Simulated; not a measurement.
```yaml
crystal:
  periodic: [false, false, false]
  atoms:
    - {symbol: C, position_ang: [-0.469563, -0.634693, 0.937309]}
    - {symbol: C, position_ang: [0.607006, 0.228695, 0.520421]}
    - {symbol: B, position_ang: [0.257908, 0.538802, -1.342248]}
    - {symbol: Cl, position_ang: [-0.995782, 0.010313, -2.074436]}
    - {symbol: Cl, position_ang: [1.522823, 1.526489, -2.020149]}
    - {symbol: H, position_ang: [-0.442659, -1.459272, 0.395207]}
    - {symbol: H, position_ang: [-1.760433, -0.167457, 0.740982]}
    - {symbol: H, position_ang: [-0.158398, -1.083998, 1.924275]}
    - {symbol: H, position_ang: [1.271218, -0.360302, 0.305525]}
    - {symbol: H, position_ang: [0.704303, 1.089132, 0.916967]}
basis:
  gaussian: {orbitals: def2-TZVPP}
magnetization: {spin_polarized: true, initial_magnetization: 0}
hamiltonian: {xc: {name: B97}}
relax: {f_tol: 0.001, max_steps: 1}
```

```sh
$ dft run in.yaml --threads 2 --pin off --events-out ev --progress --plain --max-ram 31744MiB --backend cuda --devices 0, --max-vram 18GiB
```

Output, abridged:

```
Functional definition: B97
1450 factors; their error is unknown
mean field evaluation 1: about -27860.1801 eV, gradient 5.1e1 eV
mean field evaluation 2: about -27841.6011 eV, gradient 7.4e1 eV
mean field evaluation 4: about -27872.9172 eV, gradient 3.5e0 eV
mean field evaluation 8: about -27873.0057 eV, gradient 3.1e-1 eV
mean field evaluation 16: about -27873.0059 eV, gradient 4.3e-5 eV
mean field -27873.00591776 eV, -1024.3140744756 hartree, gradient 4.5e-5 eV, S^2 0.000000; 0 other end points of the search recorded, 0 dependent functions left out
reference -27873.00594308 eV, -1024.3140754064 hartree; 28, 28 occupied and 219, 219 virtual orbitals, 1450 factors
relax step   1: F+E_penalty+E_count = -27873.00591776 eV  Δ(F+E_penalty+E_count) = +0.000e0 eV  max|allowed force component| = 8.524e0 eV/Å  Δτ_max = 0.0000 Å  (33 SCF iters, accepted)
Error: geometry relaxation did not converge after 1 steps: max|allowed force component| = 8.52e0 eV/Å (threshold 1.0e-3). Raise `relax.max_steps` over both its present limit and 1, loosen `relax.f_tol`, or start from a geometry closer to equilibrium. Where this run's directory can be resumed (`checkpoint.write`), a resume goes on for up to `relax.max_steps` more
```

In this input the relaxation is allowed too few steps for its threshold. The calculation stopped without meeting its thresholds.

The run that failed lasted 3.1 s of wall time on one NVIDIA H100 GPU, with 2 threads of AMD EPYC 7R13. The host and GPU were shared with other jobs. The program was a development build.
